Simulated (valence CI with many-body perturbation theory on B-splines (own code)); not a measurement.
The numbers below are computed, except where a source is named.
**Sensitivity of CI+MBPT for Tb XLIV**

Method: relativistic CI+MBPT: four valence electrons over a frozen Dirac-Fock core [Ar], radial functions for each j: 6 s, 6 p, 5 d, 5 f, 1 g, with the one-electron correlation potential Σ1, the two-electron term Σ2, the three-electron term Σ3, Breit, model QED; selected CI, second order for the rest, scaled by the run's own slope (own B-spline code, finite nucleus).

The last digits are not significant, and no measured levels were compared; by estimate large intervals hold to a few tenths of a per cent, small ones and those within an open d or f shell to about a per cent. Only levels of the ground parity were solved; by the run's estimate the other parity begins above the list, which can be wrong where configurations are misplaced.

The reference run has the lowest level (3d3/2^4) J=0 and an ionisation energy of 3458.55 eV. Its largest variational space holds 8005 state functions.

Levels are named by their leading jj configuration (3d3/2^4 stands for four electrons in 3d with j = 3/2), which in mixed levels can hold well under half, so a name can repeat and another be missing. Letters in brackets count levels of one name in rising energy.

Changed runs:
A. Davidson tolerance 2e-05 → 0.0003; three-electron term on → off
B. highest l in the core sums 6 → 5
C. size limit of the variational space 10000 → 1500; second order for the rest on → off
D. box radius (bohr) 2.6047 → 0.48 (bad on purpose)

Excitation energies of the reference run in cm⁻¹, and shifts in cm⁻¹:

```tsv
Level	Reference	A	B	C	D
(3d3/2^3 3d5/2) J=1	254739	-1107	+5.0	+826	
(3d3/2^3 3d5/2) J=4	339058	+275	+3.8	+3166	
(3d3/2^3 3d5/2) J=2	346369	-1126	+5.3	+2209	
(3d3/2^3 3d5/2) J=3	373227	-426	+4.8	+2481	
(3d3/2^2 3d5/2^2) J=0 [a]	570783	+113	+8.5	+7.9	
(3d3/2^2 3d5/2^2) J=2 [a]	585425	-1725	+8.1	+1553	
(3d3/2^2 3d5/2^2) J=4 [a]	590357	-850	+8.6	+1870	
(3d3/2^2 3d5/2^2) J=3 [a]	604646	-899	+8.9	+2248	
(3d3/2^2 3d5/2^2) J=5	633636	-504	+8.0	+1514	
(3d3/2^2 3d5/2^2) J=6	654171	-147	+7.4	+578	
(3d3/2^2 3d5/2^2) J=1	659550	-1288	+8.6	+1179	
(3d3/2^2 3d5/2^2) J=4 [b]	688970	+642	+7.7	+2369	
Ionisation energy (eV)	3458.55	-0.16	+0.05	+0.0058	-38.29
```

A blank means that the level has no clear partner in that run.

Timing: 5 timed runs behind this took 14 to 25 s of wall time each (median 23 s), on one thread of Intel Xeon Platinum 8259CL (Skylake/Cascade Lake). The hosts were shared with other jobs.
